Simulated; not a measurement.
## Nudged elastic band run: GaGeH6NO

Input file:

```yaml
crystal:
  periodic: [false, false, false]
  atoms:
    - { symbol: "N", position_ang: [-0.527695, 0.228865, -0.259221] }
    - { symbol: Ge, position_ang: [-0.486765, -1.658595, -0.04567] }
    - { symbol: Ga, position_ang: [0.103595, 1.881995, 1.462624] }
    - { symbol: O, position_ang: [1.399548, 2.04865, 0.082349] }
    - { symbol: H, position_ang: [-1.363805, 0.536728, -0.777456] }
    - { symbol: H, position_ang: [0.303636, 0.605917, -0.753993] }
    - { symbol: H, position_ang: [-0.364784, -2.405054, -1.408406] }
    - { symbol: H, position_ang: [-1.813003, -2.047581, 0.656146] }
    - { symbol: H, position_ang: [0.740375, -1.9701, 0.845624] }
    - { symbol: H, position_ang: [2.091999, 2.727976, 0.200802] }
basis:
  gaussian: { orbitals: def2-SVP }
hamiltonian:
  xc: blyp
neb:
  order_check: false
  images: 7
  f_tol: 0.03
  max_iterations: 60
  initial_path: idpp
  final_atoms:
    - { symbol: "N", position_ang: [-1.08129003, 0.13126898, -0.70327846] }
    - { symbol: Ge, position_ang: [-0.43599091, -1.53023754, -0.14245724] }
    - { symbol: Ga, position_ang: [2.04288549, 2.74508879, 1.76259075] }
    - { symbol: O, position_ang: [1.2342803, 1.83144112, 0.3648883] }
    - { symbol: H, position_ang: [-2.05729225, 0.27769838, -0.41071346] }
    - { symbol: H, position_ang: [-0.51412304, 0.88503986, -0.28003112] }
    - { symbol: H, position_ang: [0.98018472, -1.70349855, -0.76258051] }
    - { symbol: H, position_ang: [-1.39469107, -2.61430966, -0.71497279] }
    - { symbol: H, position_ang: [-0.31506478, -1.74821017, 1.40776885] }
    - { symbol: H, position_ang: [1.62420257, 1.6745198, -0.51841532] }
```

Launched with:

```bash
$ dft run input.yaml --threads 2 --pin off --max-ram 3072MiB --backend cpu --events-out ev --progress --plain --runs-dir out
```

Output, in part (warnings, iteration lines, the closing report on the highest movable image, with atoms numbered from 0):

```
NEB end point (image 0): max|allowed force component| = 1.157e-2 eV/Å (the criterion of neb.relax_end_points is 1.000e-2)
NEB end point (image 8): max|allowed force component| = 1.117e-2 eV/Å (the criterion of neb.relax_end_points is 1.000e-2)
NEB iter   1: max|band force component| = 7.515e-1 eV/Å  barrier→ = 0.3811 eV  barrier← = 0.1584 eV  Δτ_max = 0.2000 Å  (268 SCF iters)
NEB iter   2: max|band force component| = 5.406e-1 eV/Å  barrier→ = 0.3212 eV  barrier← = 0.0985 eV  Δτ_max = 0.1226 Å  (238 SCF iters)
NEB iter   3: max|band force component| = 2.849e-1 eV/Å  barrier→ = 0.2892 eV  barrier← = 0.0665 eV  CI = image 4  Δτ_max = 0.2000 Å  (207 SCF iters)
NEB iter   4: max|band force component| = 2.935e-1 eV/Å  barrier→ = 0.3268 eV  barrier← = 0.1041 eV  CI = image 4  Δτ_max = 0.1010 Å  (216 SCF iters)
NEB iter   5: max|band force component| = 1.828e-1 eV/Å  barrier→ = 0.3232 eV  barrier← = 0.1005 eV  CI = image 4  Δτ_max = 0.1004 Å  (208 SCF iters)
NEB iter   6: max|band force component| = 1.334e-1 eV/Å  barrier→ = 0.3170 eV  barrier← = 0.0943 eV  CI = image 4  Δτ_max = 0.1010 Å  (211 SCF iters)
NEB iter   7: max|band force component| = 9.714e-2 eV/Å  barrier→ = 0.3109 eV  barrier← = 0.0882 eV  CI = image 4  Δτ_max = 0.1008 Å  (210 SCF iters)
NEB iter   8: max|band force component| = 8.728e-2 eV/Å  barrier→ = 0.3043 eV  barrier← = 0.0816 eV  CI = image 4  Δτ_max = 0.1003 Å  (209 SCF iters)
NEB iter   9: max|band force component| = 9.984e-2 eV/Å  barrier→ = 0.2974 eV  barrier← = 0.0747 eV  CI = image 4  Δτ_max = 0.0501 Å  (211 SCF iters)
NEB iter  10: max|band force component| = 1.014e-1 eV/Å  barrier→ = 0.2938 eV  barrier← = 0.0711 eV  CI = image 4  Δτ_max = 0.0501 Å  (210 SCF iters)
NEB iter  11: max|band force component| = 1.012e-1 eV/Å  barrier→ = 0.2904 eV  barrier← = 0.0677 eV  CI = image 4  Δτ_max = 0.0500 Å  (213 SCF iters)
NEB iter  12: max|band force component| = 9.785e-2 eV/Å  barrier→ = 0.2872 eV  barrier← = 0.0645 eV  CI = image 4  Δτ_max = 0.0500 Å  (212 SCF iters)
NEB iter  13: max|band force component| = 9.532e-2 eV/Å  barrier→ = 0.2843 eV  barrier← = 0.0616 eV  CI = image 4  Δτ_max = 0.1001 Å  (206 SCF iters)
NEB iter  14: max|band force component| = 8.012e-2 eV/Å  barrier→ = 0.2797 eV  barrier← = 0.0570 eV  CI = image 4  Δτ_max = 0.1174 Å  (199 SCF iters)
NEB iter  15: max|band force component| = 4.281e-2 eV/Å  barrier→ = 0.2770 eV  barrier← = 0.0543 eV  CI = image 4  Δτ_max = 0.0257 Å  (196 SCF iters)
NEB iter  16: max|band force component| = 3.756e-2 eV/Å  barrier→ = 0.2763 eV  barrier← = 0.0536 eV  CI = image 4  Δτ_max = 0.1408 Å  (201 SCF iters)
NEB iter  17: max|band force component| = 1.180e-1 eV/Å  barrier→ = 0.2756 eV  barrier← = 0.0529 eV  CI = image 4  Δτ_max = 0.0417 Å  (207 SCF iters)
NEB iter  18: max|band force component| = 4.961e-2 eV/Å  barrier→ = 0.2752 eV  barrier← = 0.0525 eV  CI = image 4  Δτ_max = 0.0302 Å  (198 SCF iters)
NEB iter  19: max|band force component| = 5.851e-2 eV/Å  barrier→ = 0.2744 eV  barrier← = 0.0517 eV  CI = image 4  Δτ_max = 0.0151 Å  (205 SCF iters)
NEB iter  20: max|band force component| = 4.813e-2 eV/Å  barrier→ = 0.2742 eV  barrier← = 0.0515 eV  CI = image 4  Δτ_max = 0.0141 Å  (208 SCF iters)
NEB iter  21: max|band force component| = 3.318e-2 eV/Å  barrier→ = 0.2741 eV  barrier← = 0.0513 eV  CI = image 4  Δτ_max = 0.0132 Å  (201 SCF iters)
NEB iter  22: max|band force component| = 1.954e-2 eV/Å  barrier→ = 0.2740 eV  barrier← = 0.0513 eV  CI = image 4  Δτ_max = 0.0085 Å  (395 SCF iters)
NEB iter  23: max|band force component| = 2.016e-2 eV/Å  barrier→ = 0.2740 eV  barrier← = 0.0512 eV  CI = image 4  Δτ_max = 0.0000 Å  (54 SCF iters)
Total energy: -112517.63422473 eV, -4134.9467905672 hartree
Atom 0 at    -0.956017     0.213080    -0.409851 Å, force     0.000886     0.000439    -0.003439 eV/Å
Atom 1 at    -0.645094    -1.541168     0.120838 Å, force     0.002721    -0.001347     0.004160 eV/Å
Atom 2 at     1.360494     1.762812     1.443102 Å, force     0.000550     0.000474     0.001983 eV/Å
Atom 3 at     1.549344     1.836521    -0.405233 Å, force    -0.001909    -0.001613    -0.003627 eV/Å
Atom 4 at    -1.600441     0.772577     0.156823 Å, force    -0.002927     0.001333     0.000865 eV/Å
Atom 5 at    -0.151669     0.775820    -0.724934 Å, force     0.000568     0.000732     0.000307 eV/Å
Atom 6 at    -0.002642    -2.278321    -1.085594 Å, force    -0.002347    -0.000986    -0.000821 eV/Å
Atom 7 at    -2.028234    -2.152724     0.477294 Å, force     0.001167    -0.000032    -0.000406 eV/Å
Atom 8 at     0.305848    -1.709459     1.357920 Å, force    -0.000169     0.000306    -0.001493 eV/Å
Atom 9 at     2.251513     2.269664    -0.927565 Å, force     0.001460     0.000694     0.002471 eV/Å
Dipole moment:     0.269154     0.312414     0.106738 e Å
```

It converged. The band force fell under the threshold earlier too, but the program's further tests of the path sent the band on. A vibrational analysis at the climbing image gives one clearly imaginary mode, 55i cm⁻¹: a first-order saddle point.

Final band (atoms are numbered from 1 in the order of the input):

| image | path coordinate (Å) | energy (kJ/mol) | height of N1 over the plane of its neighbours (Å) |
| --- | --- | --- | --- |
| 0 | 0.00 | 0.0 | -0.38 |
| 1 | 0.60 | 0.5 | -0.38 |
| 2 | 1.20 | 1.7 | -0.37 |
| 3 | 1.80 | 7.3 | -0.29 |
| 4 | 2.41 | 26.4 | 0.26 |
| 5 | 3.07 | 24.9 | 0.37 |
| 6 | 3.73 | 23.0 | 0.40 |
| 7 | 4.39 | 21.9 | 0.40 |
| 8 | 5.05 | 21.5 | 0.40 |

Time of the run: 6.8 min on 2 threads of Arm Neoverse V1, with other jobs on the host, peak memory 0.18 GiB.
